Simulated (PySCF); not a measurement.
C4H8GeO.
SMILES: `C=CC(=C)[O][GeH3]`

Torsions of this conformer, `[CH2:1]=[CH:2][C:3](=[CH2:4])[O:5][GeH3:6]`: C1–C2–C3–C4 180°, C2–C3–O5–Ge6 -179°.

The closed-shell ground state was solved at several levels (PySCF, density fitting, gas phase). The structure is a single PBE0-D3(BJ)/def2-SVP conformer in the gas phase; no vibrational or solvent corrections. The calculation is non-relativistic and has no spin–orbit coupling, an omission that weighs most on germanium.

```tsv
level	basis functions	total energy (Eh)	HOMO (eV)	LUMO (eV)	gap (eV)	dipole (D)
wB97X-D/def2-SVPD	205	-2308.9931	-8.20	1.07	9.27	1.26
wB97X-D/pcSseg-2	355	-2309.5485	-8.18	1.04	9.22	1.20
PBE0/pcSseg-1	166	-2308.6457	-6.40	-0.60	5.80	1.27
```

Problem. Estimate the row for B3LYP/pcJ-1 (pcSseg-1 on Ge), a basis of 256 functions; the other rows only guide the guess.

Solution. Total energy -2309.2802 Eh, HOMO -6.18 eV, LUMO -0.79 eV, gap 5.39 eV, dipole 1.24 D.

Problem. Over all these levels, which gives the widest orbital gap and which the narrowest?

Solution. wB97X-D/def2-SVPD (range-separated hybrid) has the widest, 9.27 eV, and B3LYP/pcJ-1 (pcSseg-1 on Ge) (global hybrid, 20 % exact exchange) the narrowest, 5.39 eV. Functional and basis both differ between the two, so the spread mixes both effects.

Problem. How far do the dipole and the HOMO energy spread over the levels?

Solution. The dipole runs from 1.20 to 1.27 D (mean 1.24 D) and the HOMO from -8.20 to -6.18 eV.

wB97X-D is run here without its empirical dispersion term; that term would change no orbital, density or response property at a fixed geometry.

Timing: 4 timed runs behind this (inputs of 14 atoms) took 16 to 74 s of wall time each, on one thread (processor not recorded). Among them: PBE0/pcSseg-1 NMR shielding, 16 s; TDDFT wB97X-D/def2-SVPD, 55 s; wB97X-D/pcSseg-2 NMR shielding, 74 s. This isn't a like-for-like benchmark.
